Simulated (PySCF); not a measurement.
calcium atom (Ca), singlet; M06/def2-TZVP in PySCF.

A correct input:

Input for PySCF:
```python
from pyscf import gto, scf, dft

mol = gto.Mole()
mol.atom = '''
    Ca    0.00000000    0.00000000    0.00000000
'''
mol.basis = 'def2-tzvp'
mol.verbose = 4
mol.build()

mf = dft.RKS(mol)
mf.xc = 'm06'
mf.kernel()
mf.analyze()
```

It converges to -677.53524 Eh.

Edit:
```diff
 mf.xc = 'm06'
+mf.disp = 'd3-bj'
 mf.kernel()
```

Problem. What happens when this is run?

Solution. The dispersion key is misspelt. The program stops before any SCF cycle: `ValueError: Unknown dispersion version d3-bj.`.

Edit:
```diff
 mol.atom = '''
+Ca    0.00000000    0.00000000    0.00000000
```

Problem. What happens when this is run?

Solution. The line of atom 1 was pasted twice. The program stops before any SCF cycle: `RuntimeError: Ill geometry`.

Edit:
```diff
 mf.xc = 'm06'
+mf.max_cycle = 4
 mf.kernel()
```

Problem. Predict the outcome of the edited job.

Solution. max_cycle is too small for the SCF. The run doesn't converge: `SCF not converged.`.
